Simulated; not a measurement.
Results of a calculation; reference values are marked as such.
Cl3+, 14 electrons, occupied as [Ne] 3s2 3p2.

Level of theory: Dirac Kohn-Sham, LDA (Slater exchange, Perdew-Zunger correlation), spin-unpolarised, spherical densities, finite nucleus; open shells fill j = l - 1/2 first; Fermi nuclear charge, rms radius 3.3654 fm (a radial shooting solver on a logarithmic mesh with Libxc functionals).

Energy parts (hartree):
total: -457.26316
kinetic: 459.41717
electron-nucleus: -1070.18310
Hartree: 178.95869
exchange-correlation: -25.45592

Orbitals (lengths in bohr, moments of r in powers of bohr):
| orbital | occ. | eigenvalue (hartree) | <r^2> |
|---|---|---|---|
| 1s1/2 | 2 | -102.4597 | 0.01119 |
| 2s1/2 | 2 | -10.89458 | 0.2352 |
| 2p1/2 | 2 | -8.73497 | 0.2041 |
| 2p3/2 | 4 | -8.67235 | 0.2063 |
| 3s1/2 | 2 | -2.16114 | 2.232 |
| 3p1/2 | 2 | -1.66506 | 2.652 |
| 3p3/2 | 0 | -1.65814 | 2.670 |
| 3d3/2 | 0 | -0.96073 | 3.906 |
| 3d5/2 | 0 | -0.96030 | 3.910 |
| 4s1/2 | 0 | -0.74655 | 11.94 |

The highest occupied level is 3p1/2 at -45.308 eV. The density falls to 0.001 e/bohr^3 at r = 3.05 bohr. Summed over all electrons, <r^2> = 11.49 bohr^2, which gives a Langevin (diamagnetic) susceptibility term of -9.1 x 10^-6 cm^3/mol. For comparison, the ionisation energy in NIST's Atomic Spectra Database is 53.2 eV (semi-empirical). In exact Kohn-Sham theory the highest level is minus the ionisation energy, but local and semilocal functionals leave it too shallow, through self-interaction and a potential that decays too fast; potentials with the right tail come closer.

Beside tabulated values, note that spin-unpolarised runs miss the spin-polarisation part of the exchange energy of open shells.

The run behind this took 0.08 s of wall time on one thread (processor not recorded).
